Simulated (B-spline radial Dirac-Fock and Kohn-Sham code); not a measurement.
**At: input and output of one calculation**

ΔSCF core binding energies without Breit or QED terms, calculated with a radial B-spline solver. Keys: rel is the Hamiltonian (dirac, or spin-free x2c and nr, where L3 and M5 stand for the whole 2p and 3d shells), method is hf or an exchange,correlation pair (spin-unpolarised, also for the hole states), nuc the nuclear model, radius_factor scales its radius, rmax is the box in bohr, h the logarithmic mesh step, order the B-spline order, points the quadrature points per cell, c_factor scales the speed of light, and damp, ndamp, maxit and tol steer the iteration. The run stops when the commutator error falls below 10·tol·max(1, Z/10), or the numerical noise floor, and the energy has settled to about 1e-8 Ha; the virial ratio is −V/T.

Input (task.json):

```json
{"items": [{"Z": 85, "q": 0, "cfg": [[1, 0, 2], [2, 0, 2], [2, 1, 6], [3, 0, 2], [3, 1, 6], [3, 2, 10], [4, 0, 2], [4, 1, 6], [4, 2, 10], [4, 3, 14], [5, 0, 2], [5, 1, 6], [5, 2, 10], [6, 0, 2], [6, 1, 5]], "A": 210, "rrms": 5.5391, "do": "settings", "holes": ["K", "L3", "M5"],
  "settings": [{"rel": "dirac", "method": "hf", "nuc": "fermi", "radius_factor": 1.0, "rmax": 45.0, "h": 0.3, "order": 5, "points": 10, "c_factor": 1.0, "maxit": 60, "damp": 0.5, "ndamp": 3, "tol": 1e-08}]}]}
```

Command: `python xray2_run.py task.json out`

Ground-state iterations:

```
iter   energy (Ha)        error
   1   -22908.56565472  2.53e+00
   2   -22909.37821770  1.93e-01
   3   -22909.71920413  4.20e-02
   4   -22909.72343528  1.85e-02
   5   -22909.72401078  1.85e-03
   6   -22909.72405897  1.01e-03
   7   -22909.72407019  2.47e-04
   8   -22909.72407157  3.78e-05
   9   -22909.72407163  6.36e-06
  10   -22909.72407163  9.94e-07
  11   -22909.72407163  1.05e-07
```

The ground state converged in 11 iterations, with total energy -22909.72407 Ha, virial ratio 1.84858 and highest orbital energy -9.33 eV. ΔSCF binding energies: K (1s) 96285.3 eV, L3 (2p3/2) 14258.6 eV, M5 (3d5/2) 2793.4 eV.
